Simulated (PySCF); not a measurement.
PySCF was given this input:
```python
from pyscf import gto, scf, dft

mol = gto.M(
    atom='''
F    -1.352717    0.000828    1.122684
C    -0.708521   -0.026139    0.022923
F    -1.418627   -0.103069   -1.033023
C     0.708521    0.026139   -0.022923
F     1.352717   -0.000828   -1.122684
F     1.418627    0.103069    1.033023
''',
    basis='sto-3g',
    charge=1,
    spin=1,
    verbose=4,
)

mf = dft.UKS(mol)
mf.xc = 'camb3lyp'
mf = mf.density_fit(auxbasis='def2-universal-jkfit')
mf.kernel()
```

What is the computed nuclear repulsion energy (DF-CAMB3LYP/STO-3G in PySCF)?

246.5376 Eh

What is the computed Mulliken (on the basis functions themselves) charges in atom order (DF-CAMB3LYP/STO-3G)?

F1 0.08, C2 0.35, F3 0.08, C4 0.35, F5 0.08, F6 0.08

Predict the number of basis functions from DF-CAMB3LYP/STO-3G.

30

What HOMO energy does DF-CAMB3LYP/STO-3G give?

-13.61 eV

Estimate the <S^2> that DF-CAMB3LYP/STO-3G returns for this input.

0.751

These values belong to the state on which the SCF converged, which isn't shown to be the lowest.
